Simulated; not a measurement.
Ru(C5H4Me)(CO)2(COMe) (C10H10O3Ru) was relaxed with PBE-D4 (def2-SVP) in these states: charge +1 doublet, neutral singlet, neutral triplet. The geometries follow in no particular order.

In the def2 sets Ru takes a core potential; there is no spin–orbit coupling.

A:

Cartesian coordinates in Å:
```
Ru -0.355 0.077 -0.361
C 1.479 -1.321 0.037
C 1.418 -2.757 0.462
C 1.558 -0.821 -1.298
C 1.684 0.621 -1.251
C 1.702 1.010 0.123
C 1.533 -0.168 0.919
H 0.813 -2.885 1.380
H 2.438 -3.141 0.680
H 0.981 -3.396 -0.329
H 1.542 -1.434 -2.208
H 1.778 1.293 -2.111
H 1.764 2.039 0.494
H 1.515 -0.207 2.015
C -1.569 -0.824 0.709
O -2.269 -1.465 1.390
C -1.518 0.024 -1.815
O -2.232 -0.039 -2.735
C -1.174 1.968 0.013
C -2.382 2.108 0.924
O -0.654 2.940 -0.498
H -2.688 3.170 0.997
H -3.219 1.495 0.532
H -2.142 1.711 1.931
```

B:

```xyz
24

Ru   -0.406    0.697   -0.275
C    -0.277   -1.721   -0.629
C    -1.400   -2.644   -0.263
C    -0.008   -1.179   -1.933
C     1.197   -0.420   -1.869
C     1.744   -0.568   -0.542
C     0.851   -1.371    0.217
H    -1.665   -2.558    0.809
H    -1.114   -3.701   -0.451
H    -2.308   -2.432   -0.860
H    -0.674   -1.260   -2.802
H     1.654    0.142   -2.692
H     2.684   -0.128   -0.186
H     0.976   -1.678    1.263
C    -1.562    0.766    1.148
O    -2.293    0.780    2.061
C    -1.746    1.552   -1.443
O    -2.417    2.463   -1.748
C     0.783    2.042    0.678
C     1.148    2.095    2.140
O     1.173    2.849   -0.152
H     1.883    2.899    2.342
H     0.226    2.265    2.733
H     1.550    1.111    2.455
```

C:

```csv
atom,x (Å),y (Å),z (Å)
Ru1,0.491,-0.153,-0.360
C2,-1.095,-1.277,0.832
C3,-2.229,-2.090,0.300
C4,0.208,-1.761,1.222
C5,0.949,-0.687,1.819
C6,0.110,0.486,1.795
C7,-1.133,0.135,1.188
H8,-2.904,-1.490,-0.339
H9,-2.834,-2.471,1.150
H10,-1.873,-2.966,-0.274
H11,0.562,-2.794,1.102
H12,1.964,-0.747,2.232
H13,0.379,1.474,2.190
H14,-1.995,0.801,1.052
C15,-0.621,0.287,-1.808
O16,-1.362,0.529,-2.662
C17,1.600,-1.203,-1.511
O18,2.244,-1.882,-2.184
C19,1.509,1.649,-0.609
C20,0.961,2.947,-1.120
O21,2.634,1.446,-0.217
H22,1.686,3.768,-0.961
H23,0.755,2.831,-2.205
H24,-0.007,3.165,-0.630
```

Task: Judge from the bond lengths which geometry belongs to which state (an estimate).

Result: A is the neutral singlet (Ru1–C4 2.312 Å, Ru1–C5 2.290 Å, Ru1–C6 2.309 Å); B is the neutral triplet (Ru1–C4 2.535 Å, Ru1–C5 2.522 Å, Ru1–C6 2.509 Å); C is the charge +1 doublet (Ru1–C4 2.274 Å, Ru1–C5 2.290 Å, Ru1–C6 2.280 Å).

At PBE0-D4/def2-TZVP a singlet lies 2.41 eV below the neutral triplet.

Run times: 3 timed runs behind this (PBE-D4/def2-SVP relaxation; inputs of 24 atoms) needed 16 s to 2.4 min of wall time each, on one NVIDIA H100 GPU, with 2 threads of AMD EPYC 7R13. Launch command: `dft run in.yaml --threads 2 --pin off --events-out ev --progress --plain --max-ram 22528MiB --backend cuda --devices 0, --max-vram 18GiB`. The hosts and some GPUs were shared, and the program was a development build.
